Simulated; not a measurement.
Values are calculated unless marked as measured or tabulated.
All-electron atom: Rn II in [Hg] 6p5 (the NIST ground configuration). Code: a radial shooting solver on a logarithmic mesh with Libxc functionals. Model: Dirac Kohn-Sham, PBE, spin-unpolarised, spherical densities, point nucleus; open shells fill j = l - 1/2 first.

Unscreened Slater integrals over Kohn-Sham orbitals (hartree). Large and small components are both included.

integral            value
F0(6p3/2,6p3/2)   0.36926
F2(6p3/2,6p3/2)   0.20022
F0(6p3/2,6p1/2)   0.39093
G2(6p3/2,6p1/2)   0.20362
F0(6p3/2,6s1/2)   0.41387
G1(6p3/2,6s1/2)   0.24204
F0(6p3/2,5d5/2)   0.45716
F2(6p3/2,5d5/2)   0.14025
G1(6p3/2,5d5/2)  0.044955
G3(6p3/2,5d5/2)  0.040775
F0(6p1/2,6p1/2)   0.41847
F0(6p1/2,6s1/2)   0.44870
G1(6p1/2,6s1/2)   0.30151
F0(6p1/2,5d5/2)   0.50955
G3(6p1/2,5d5/2)  0.063766
F0(6s1/2,6s1/2)   0.48851
F0(6s1/2,5d5/2)   0.57737
G2(6s1/2,5d5/2)   0.11325
F0(5d5/2,5d5/2)   0.82536
F2(5d5/2,5d5/2)   0.43532
F4(5d5/2,5d5/2)   0.29357

Timing: the calculation behind this needed 0.2 s (wall time) on one thread (processor not recorded).
